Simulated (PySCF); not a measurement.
## CH8F2GeOSi2

CH8F2GeOSi2 is a small molecule (built as: Ge site whose three back bonds go to SiH3, CH3, H), neutral, singlet. The structure, one conformer, was relaxed in the gas phase by PBE0-D3(BJ)/def2-SVP. No frequency run checks that it is a minimum.

SMILES: [CH3][GeH]([SiH3])[Si](O)(F)F

```xyz
15

Ge    0.350    0.232   -0.821
Si   -0.736    2.039    0.288
C     2.218    0.025   -0.266
Si   -0.839   -1.686   -0.136
O    -1.951   -1.228    0.984
F    -1.590   -2.483   -1.329
F     0.160   -2.788    0.509
H     0.245    0.377   -2.352
H    -2.174    2.091   -0.111
H    -0.638    1.831    1.764
H    -0.090    3.343   -0.058
H     2.660   -0.857   -0.750
H     2.267   -0.113    0.823
H     2.801    0.915   -0.540
H    -2.562   -1.883    1.337
```
Atom numbers follow the order of the file, from 1.

Shieldings: GIAO PBE0/pcSseg-1. Shifts are against computed references at the same level: C TMS (σ 184.4 ppm), H TMS (σ 31.27 ppm), Si TMS (σ 352.0 ppm). Core levels by delta-SCF with SCAN, pcX-2 on the ionised atom and pcseg-1 elsewhere, spin-free X2C (2p3/2 is the spin-free 2p value less a third of a first-order spin-orbit splitting); from the vacuum level, for chosen atoms.

Question: Give the NMR and core-level values of the distinct atoms.

Answer: 
```json
{"atoms": "Ge1", "bonded to": "1 C + 2 Si + 1 H", "σ (ppm)": "1612.5", "δ (ppm)": "-", "core level (eV)": "-"}
{"atoms": "Si2", "bonded to": "1 Ge + 3 H", "σ (ppm)": "449.0", "δ (ppm)": "-97.0", "core level (eV)": "2p3/2 106.56"}
{"atoms": "C3", "bonded to": "1 Ge + 3 H", "σ (ppm)": "192.4", "δ (ppm)": "-8.0", "core level (eV)": "1s 290.43"}
{"atoms": "Si4", "bonded to": "2 F + 1 Ge + 1 O", "σ (ppm)": "379.5", "δ (ppm)": "-27.5", "core level (eV)": "2p3/2 108.68"}
{"atoms": "O5", "bonded to": "1 Si + 1 H", "σ (ppm)": "261.8", "δ (ppm)": "-", "core level (eV)": "1s 539.15"}
{"atoms": "F6", "bonded to": "1 Si", "σ (ppm)": "287.9", "δ (ppm)": "-", "core level (eV)": "1s 692.33"}
{"atoms": "F7", "bonded to": "1 Si", "σ (ppm)": "288.9", "δ (ppm)": "-", "core level (eV)": "-"}
{"atoms": "H8", "bonded to": "1 Ge", "σ (ppm)": "27.59", "δ (ppm)": "3.68", "core level (eV)": "-"}
{"atoms": "H9 H10 H11", "bonded to": "1 Si", "σ (ppm)": "27.59", "δ (ppm)": "3.68", "core level (eV)": "-"}
{"atoms": "H12 H13 H14", "bonded to": "1 C", "σ (ppm)": "30.84", "δ (ppm)": "0.43", "core level (eV)": "-"}
{"atoms": "H15", "bonded to": "1 O", "σ (ppm)": "28.70", "δ (ppm)": "2.57", "core level (eV)": "-"}
```

Values are those of this one static structure, with the three H of a rotating XH3 group averaged; atoms that internal rotation interchanges would show their mean in an NMR spectrum.

Question: Which of Si2, Si4 holds its core electrons tightest, and by how much against the loosest?

Answer: Si4 (bonded to 2 F + 1 Ge + 1 O), by 2.13 eV over Si2 (bonded to 1 Ge + 3 H).

Question: By CAM-B3LYP/def2-SVPD (TDDFT singlets, Tamm-Dancoff triplets, ionisation by delta-SCF), where does absorption start, and what does vertical ionisation take?

Answer: The lowest singlet lies at 6.74 eV (f 0.019), the strongest of the first 6 at 7.60 eV (f 0.195), the lowest triplet at 6.11 eV; vertical ionisation takes 10.03 eV.

Shieldings and excitations lack spin-orbit coupling, which matters at and next to atoms heavier than Zn.

The 3 runs behind this took 3.1 min in all, one thread each of AMD EPYC 9R45 96-Core on a shared host, launched as `OMP_NUM_THREADS=1 python cluster_run.py task.json out`.
